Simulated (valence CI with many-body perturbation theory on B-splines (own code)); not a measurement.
## Sensitivity of CI+MBPT for Pa²⁷⁺

Calculated by relativistic CI+MBPT: four valence electrons over a frozen Dirac-Fock core [Kr] 4d10 4f14, a basis of 6 s, 6 p, 5 d, 3 f, 1 g functions for each j, with the one-electron correlation potential Σ1 (screened to all orders), the two-electron term Σ2, the three-electron term Σ3, Breit, model QED; selected single and double excitations, second order for the rest, scaled by the run's own slope (own B-spline code, finite nucleus).

No measured spectrum was set against this ion. As an estimate, large intervals hold to a few tenths of a per cent, small ones and those within an open d or f shell to about a per cent. The list stops below the first excitations out of the core.

The reference run has the lowest level (5s^2 5p1/2^2) J=0 and an ionisation energy of 866.577 eV. Its largest variational space holds 5685 state functions.

Levels are named by their leading jj configuration (3d3/2^4 stands for four electrons in 3d with j = 3/2), which in mixed levels can hold well under half, so a name can repeat and another be missing.

Changed runs:
A. scale of Σ1 1 → 0; scale of Σ2 1 → 0; three-electron term on → off; Davidson tolerance 2e-05 → 0.001
B. hole-hole ladder in Σ2 on → off
C. cutoff of virtual states (hartree) 16562 → 53000; logarithmic knot step 0.27 → 0.4
D. box radius (bohr) 5.3331 → 1.04 (bad on purpose)

Excitation energies of the reference run in cm⁻¹, and shifts in cm⁻¹:

```tsv
Level	Reference	A	B	C
(5s^2 5p1/2 5p3/2) J=1	493909	-8632	-115	-16
(5s^2 5p1/2 5p3/2) J=2	514457	-7922	-85	-18
(5s 5p1/2^2 5p3/2) J=2	1008740	-11896	-169	-119
(5s^2 5p3/2^2) J=2	1024570	-16114	-135	-36
(5s^2 5p3/2^2) J=0	1069180	-14461	-32	-38
(5s 5p1/2^2 5p3/2) J=1	1076210	-5008	-98	-122
Ionisation energy (eV)	866.577	-3.575	-0.030	-0.019
```

Run D: It gave no result. The program said: "need at least one array to concatenate".

Run times: 5 timed runs behind this (1 unconverged or failed) lasted 65 s to 1.8 min of wall time each (median 1.8 min), on one thread of Arm Neoverse N1. The hosts were shared with other jobs.
